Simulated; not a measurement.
Q: Species: At XXVII. Configuration: [Kr] 4d10 4f13. Method: Dirac Kohn-Sham, exchange-only PBE, spin-unpolarised, spherical densities, finite nucleus; open shells fill j = l - 1/2 first; Fermi nuclear charge, rms radius 5.5391 fm; computed with a radial shooting solver on a logarithmic mesh with Libxc functionals. Some entries of the table are withheld. Estimate them.

| orbital | occ. | eigenvalue (eV) | <r> (bohr) |
|---|---|---|---|
| 1s1/2 | 2 | (1) | 0.01529 |
| 2s1/2 | 2 | -18054.33 | 0.06357 |
| 2p1/2 | 2 | -17401.95 | 0.05194 |
| 2p3/2 | 4 | -14799.88 | 0.06123 |
| 3s1/2 | 2 | -4934.482 | 0.1651 |
| 3p1/2 | 2 | -4637.036 | 0.1557 |
| 3p3/2 | 4 | -4048.710 | 0.1725 |
| 3d3/2 | 4 | -3561.864 | (2) |
| 3d5/2 | 6 | -3437.843 | (3) |
| 4s1/2 | 2 | -1677.692 | (4) |
| 4p1/2 | 2 | (5) | 0.3586 |
| 4p3/2 | 4 | (6) | 0.3914 |
| 4d3/2 | 4 | -1180.502 | 0.3895 |
| 4d5/2 | 6 | -1151.577 | 0.3993 |
| 4f5/2 | 6 | -872.0829 | 0.3890 |
| 4f7/2 | 7 | -864.7701 | 0.3936 |

A: 
(1) 1s1/2 eigenvalue (eV): -96410.68
(2) 3d3/2 <r> (bohr): 0.1494
(3) 3d5/2 <r> (bohr): 0.1545
(4) 4s1/2 <r> (bohr): 0.3593
(5) 4p1/2 eigenvalue (eV): -1546.170
(6) 4p3/2 eigenvalue (eV): -1394.862

Run time: the calculation behind this took 0.12 s on one thread (processor not recorded).
